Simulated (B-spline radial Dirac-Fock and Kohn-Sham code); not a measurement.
These are calculated numbers from a B-spline atomic structure program; the model is Dirac-Hartree-Slater photoionisation with all multipoles and Dirac-Fock thresholds. Kinetic energies are from the vacuum level. Open shells are spread statistically over j, without multiplet splitting. Without correlation, outer binding energies are uncertain by a few eV, most for open f shells.

Q: A free atom or ion in its tabulated ground configuration is ionised with 1000 eV photons and gives these photoelectron lines. Identify it and assign the lines.

```tsv
kinetic energy (eV)	relative cross section
390.5	16.7
494.1	16.9
562.0	48.8
732.1	67.1
744.6	100.0
910.2	3.8
943.5	3.3
953.2	7.9
959.1	75.1
961.2	96.1
992.1	1.9
992.7	2.7
993.1	0.41
```

A: W, [Xe] 4f14 5d4 6s2. Binding energies are hν less the kinetic energy: 4s 609.5 eV, 4p1/2 505.9 eV, 4p3/2 438.0 eV, 4d3/2 267.9 eV, 4d5/2 255.4 eV, 5s 89.76 eV, 5p1/2 56.54 eV, 5p3/2 46.77 eV, 4f5/2 40.91 eV, 4f7/2 38.78 eV, 5d3/2 7.94 eV, 5d5/2 7.29 eV, 6s 6.90 eV.

Q: A free atom or ion in its tabulated ground configuration is ionised with 2950 eV photons and gives these photoelectron lines. Identify it and assign the lines.

```tsv
kinetic energy (eV)	relative cross section
627.1	37.1
840.9	53.2
908.2	100.0
2490.8	7.2
2569.7	6.4
2580.3	12.0
2717.6	2.7
2719.3	3.9
2826.7	1.3
2846.2	0.33
2847.8	0.62
```

A: Sr⁶⁺, [Ar] 3d10 4s2 4p2. Binding energies are hν less the kinetic energy: 2s 2322.9 eV, 2p1/2 2109.1 eV, 2p3/2 2041.8 eV, 3s 459.2 eV, 3p1/2 380.3 eV, 3p3/2 369.7 eV, 3d3/2 232.4 eV, 3d5/2 230.7 eV, 4s 123.3 eV, 4p1/2 103.8 eV, 4p3/2 102.2 eV.

Q: A free atom or ion in its tabulated ground configuration is ionised with Ag Lα (2984.4 eV) photons and gives these photoelectron lines. Identify it and assign the lines.

```
kinetic energy (eV)  relative cross section
             1748.1                    19.3
             1899.2                    23.5
             2078.5                    60.1
             2322.0                    71.5
             2355.3                   100.0
             2676.4                    43.3
             2684.4                    54.1
             2706.2                     5.3
             2764.4                     5.8
             2803.4                    13.6
             2891.1                    11.9
             2896.7                    16.4
             2929.5                     1.0
             2947.0                    0.96
             2953.2                     2.1
```

A: Ra²⁺, [Xe] 4f14 5d10 6s2 6p6. Binding energies are hν less the kinetic energy: 4s 1236.3 eV, 4p1/2 1085.2 eV, 4p3/2 905.9 eV, 4d3/2 662.4 eV, 4d5/2 629.1 eV, 4f5/2 308.0 eV, 4f7/2 300.0 eV, 5s 278.2 eV, 5p1/2 220.0 eV, 5p3/2 181.0 eV, 5d3/2 93.27 eV, 5d5/2 87.68 eV, 6s 54.94 eV, 6p1/2 37.39 eV, 6p3/2 31.22 eV.

Q: A free atom or ion in its tabulated ground configuration is ionised with 7790 eV photons and gives these photoelectron lines. Identify it and assign the lines.

```csv
kinetic energy (eV),relative cross section
4757.3,43.5
5011.8,56.0
5324.7,100.0
5746.6,57.2
5813.2,76.0
7066.0,11.6
7172.7,13.0
7245.7,22.4
7421.0,11.0
7434.5,14.5
7614.7,2.3
7651.2,2.2
7656.8,1.0
7659.2,1.3
7663.4,3.8
7708.4,0.13
7709.7,0.18
```

A: Re⁶⁺, [Xe] 4f14 5d1. Binding energies are hν less the kinetic energy: 3s 3032.7 eV, 3p1/2 2778.2 eV, 3p3/2 2465.3 eV, 3d3/2 2043.4 eV, 3d5/2 1976.8 eV, 4s 724.0 eV, 4p1/2 617.3 eV, 4p3/2 544.3 eV, 4d3/2 369.0 eV, 4d5/2 355.5 eV, 5s 175.3 eV, 5p1/2 138.8 eV, 4f5/2 133.2 eV, 4f7/2 130.8 eV, 5p3/2 126.6 eV, 5d3/2 81.57 eV, 5d5/2 80.26 eV.

Q: A free atom or ion in its tabulated ground configuration is ionised with 789 eV photons and gives these photoelectron lines. Identify it and assign the lines.

```csv
kinetic energy (eV),relative cross section
113.9,20.0
324.8,25.1
347.2,40.3
609.4,2.0
622.4,77.2
627.3,100.0
655.3,1.6
677.5,5.0
743.3,4.0
745.9,5.9
759.2,0.30
```

A: Pb²⁺, [Xe] 4f14 5d10 6s2. Binding energies are hν less the kinetic energy: 4p3/2 675.1 eV, 4d3/2 464.2 eV, 4d5/2 441.8 eV, 5s 179.6 eV, 4f5/2 166.6 eV, 4f7/2 161.7 eV, 5p1/2 133.7 eV, 5p3/2 111.5 eV, 5d3/2 45.65 eV, 5d5/2 43.09 eV, 6s 29.78 eV.

Timing: of two of the runs behind this, the shorter took 2.8 s of wall time and the longer 11 s, on one thread of AMD EPYC 7R43 (Zen 3) or Arm Neoverse V2. The hosts were shared with other jobs.
